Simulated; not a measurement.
Charge is removed step by step from the 5s1/2 level of Cd, starting from [Kr] 4d10 5s2. All-electron calculation, Dirac Kohn-Sham, PBE, spin-unpolarised, spherical densities, finite nucleus; Fermi nuclear charge, rms radius 4.6087 fm. Program: a radial shooting solver on a logarithmic mesh with Libxc functionals. At the starting occupation the eigenvalue is -5.660 eV. Estimate the energy to remove one whole electron from this level, the eigenvalue at the end, and how far E(n) bends from a straight line.

Answer. Delta-SCF 9.274 eV; final eigenvalue -13.057 eV; the deviation from the straight line is -0.926 eV at 0.5 electron removed, the largest on the grid computed. Slater's transition state (half an electron removed) gives 9.232 eV. Integrating minus the eigenvalue over the occupation (Janak's theorem) gives 9.274 eV. The mean slope of the eigenvalue, de/dn, is 7.40 eV per electron. Ionisation energy of Cd in the NIST Atomic Spectra Database: 8.994 eV (measured).

Beside tabulated values, note that spin-unpolarised runs miss the spin-polarisation part of the exchange energy of open shells.

Run times: 9 timed runs behind this needed 0.15 to 0.16 s of wall time each (median 0.15 s), on one thread (processor not recorded).
